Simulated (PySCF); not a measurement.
Numbering as in the mapped SMILES `[O:1]=[S:2](=[O:3])([O-:4])[C@@:5]1([F:6])[CH2:7][C@@H:8]1[F:9]` (H(Xn): hydrogen on atom n). Ha(C7) is cis to F9 on the ring; Hb(C7) is trans to F9 on the ring.

Geometry: GFN2-xTB; GIAO shifts from PySCF 2.14, gas phase, non-relativistic, averaged over equivalent atoms.

At PBE0/def2-SVP (145 basis functions, 15 s wall time on 1 thread of an Arm Neoverse V1, shared host):
```tsv
atoms	δ (ppm)
O1	204.2
O3	197.7
O4	194.0
C5	92.4
C8	74.7
C7	16.1
F6	-219.4
F9	-228.8
H(C8)	4.74
Hb(C7)	1.43
Ha(C7)	0.43
```

Chemical shifts δ = σref − σ; 17O (σ = 344.62 ppm) against H2O; TMS for 13C (σ = 196.16 ppm) and 1H (σ = 31.81 ppm); 19F (σ = 208.86 ppm) against CFCl3, all at this level.

**Question.** Predict the values at PBE0/pcSseg-1 on the same geometry.

**Answer.** 
| atoms | δ at PBE0/pcSseg-1 | change |
| --- | --- | --- |
| O1 | 220.0 | +15.8 |
| O3 | 211.1 | +13.4 |
| O4 | 207.8 | +13.8 |
| C5 | 92.6 | +0.2 |
| C8 | 79.1 | +4.4 |
| C7 | 17.8 | +1.7 |
| F6 | -246.1 | -26.7 |
| F9 | -254.0 | -25.2 |
| H(C8) | 5.01 | +0.27 |
| Hb(C7) | 1.57 | +0.14 |
| Ha(C7) | 0.66 | +0.23 |

Referencing at the same level of theory: H2O for 17O (σ = 336.08 ppm); TMS for 13C (σ = 186.93 ppm), 1H (σ = 31.72 ppm); 19F (σ = 170.95 ppm) against CFCl3.

The largest change is at F6 (fluorine on an sp3 carbon). Cost: 175 basis functions, 50 s wall time on 1 thread of an Arm Neoverse N1, shared host. The order of the carbon signals is the same at both levels.

Unscaled 19F shifts against computed CFCl3 carry errors that often reach 10 to 50 ppm. Experimental scales use liquid or dissolved standards, which lie at an offset from isolated H2O (liquid H2O: subtract about 36 ppm).
